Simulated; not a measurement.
The cluster ScC4. Total charge 0; quartet. Geometry PBE0-D4/def2-SVP; atoms count from 1.

```xyz
5

Sc    1.1982   -0.7019    0.2829
C    -0.9063   -1.1849    0.9312
C    -0.9369   -0.0423    0.2817
C    -0.2531    0.8251   -0.4628
C     0.8981    1.1039   -1.0331
```

At PBE0-D4/def2-TZVP a doublet of charge 0 lies 2.19 eV below the quartet, each at its own geometry. The structure comes from a short search, and lower isomers may exist.

Question: Estimate the Mulliken populations from the PBE0/def2-TZVP orbitals of the program.

Answer: 
| atom | charge (e) | spin (α − β) | d electrons |
| --- | --- | --- | --- |
| Sc1 | 0.58 | 1.47 | 1.47 |
| C2 | -0.31 | 0.70 | – |
| C3 | 0.01 | 0.07 | – |
| C4 | 0.01 | 0.07 | – |
| C5 | -0.31 | 0.70 | – |
Mulliken values and Mayer orders depend strongly on the basis.

Question: Where does the spin sit?

Answer: Summed by element: Sc 1.47, C 1.53, of 3 unpaired in all. Largest on single atoms: Sc1 1.47, C5 0.70, C2 0.70.

Question: And the Mayer bond orders between bonded heavy atoms (over 0.3)?

Answer: Sc1–C2 0.69 (2.25 Å); Sc1–C3 0.38 (2.23 Å); Sc1–C4 0.38 (2.23 Å); Sc1–C5 0.69 (2.25 Å); C2–C3 1.74 (1.31 Å); C3–C4 1.49 (1.33 Å); C4–C5 1.74 (1.31 Å).
